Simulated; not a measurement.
Values are calculated unless marked as measured or tabulated.
Species: Sn7+. Configuration: [Ar] 3d10 4s2 4p4 4d9 (not the ground configuration).

Level of theory: Dirac Kohn-Sham, PBE, spin-unpolarised, spherical densities, finite nucleus; open shells fill j = l - 1/2 first; Fermi nuclear charge, rms radius 4.6519 fm (a radial shooting solver on a logarithmic mesh with Libxc functionals).

Energy parts (hartree):
part                        energy
total                  -6159.98953
kinetic                 6486.96543
electron-nucleus      -14774.84905
Hartree                 2289.10478
exchange-correlation    -161.21069

Orbitals (lengths in bohr, moments of r in powers of bohr; r(max) is where P^2 peaks):
orbital  occ.  eigenvalue (hartree)      <r>   <1/r>      <r^4>   r(max)  small-component weight
1s1/2       2             -1069.932  0.02905   53.09  3.406e-06  0.01877                3.37e-02
2s1/2       2             -165.1340   0.1251   12.31  0.0005910   0.1062                7.14e-03
2p1/2       2             -154.5528   0.1058   12.29  0.0003809  0.08178                7.16e-03
2p3/2       4             -146.0724   0.1112   11.45  0.0004477  0.08630                6.84e-03
3s1/2       2             -35.28943   0.3388   4.356    0.02633   0.3076                2.07e-03
3p1/2       2             -30.98778   0.3295   4.264    0.02552   0.2939                2.01e-03
3p3/2       4             -29.43617   0.3406   4.057    0.02895   0.3042                1.92e-03
3d3/2       4             -21.83234   0.3119   3.904    0.02464   0.2491                1.81e-03
3d5/2       6             -21.51171   0.3155   3.851    0.02563   0.2521                1.78e-03
4s1/2       2              -8.91503   0.8002   1.748     0.7606   0.7390                5.85e-04
4p1/2       2              -7.44829   0.8366   1.645     0.9466   0.7616                5.32e-04
4p3/2       2              -7.14741   0.8617   1.582      1.063   0.7844                5.08e-04
4d3/2       4              -4.77850   0.9687   1.362      1.890   0.8446                3.94e-04
4d5/2       5              -4.73028   0.9774   1.347      1.956   0.8523                3.88e-04
5s1/2       0              -3.28506    1.750  0.7638      16.07    1.659                1.66e-04
5p1/2       0              -2.83329    1.891  0.7032      22.15    1.792                1.46e-04
5p3/2       0              -2.76759    1.934  0.6850      24.12    1.837                1.42e-04

The highest occupied level is 4d5/2 at -128.72 eV. The density falls to 0.001 e/bohr^3 at r = 2.44 bohr.

Run time: the run behind this took 0.1 s of wall time on one thread (processor not recorded).
